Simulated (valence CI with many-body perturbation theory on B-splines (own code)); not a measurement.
# Which ion has this spectrum?

A relativistic CI+MBPT calculation for an atom or ion with 33 electrons gives these levels (× 10³ cm⁻¹):

```tsv
J	Parity	E	g
3/2	odd	0.00	1.33
3/2	even	2182.2	0.78
5/2	even	3280.3	1.19
3/2	odd	5152.0	1.46
5/2	odd	5215.4	1.18
1/2	odd	5311.1	0.65
5/2	odd	5631.6	0.85
7/2	odd	5975.1	1.13
5/2	even	6696.6	1.46
1/2	even	6900.1	2.01
3/2	even	6913.5	1.18
5/2	even	7316.4	0.96
3/2	even	7330.2	0.89
1/2	even	7330.3	0.19
```

The energies are calculated, and their last digits are not significant.

(1) Which is it?
A. No69+
B. Rf71+
C. Sg73+
D. Db72+

Results:

(1) D. Db72+, ground level (4s^2 4p1/2^2 4p3/2) J=3/2.

The run behind this took 5.2 min of wall time on one thread of Intel Xeon Platinum 8488C (Sapphire Rapids). The host was shared with other jobs.
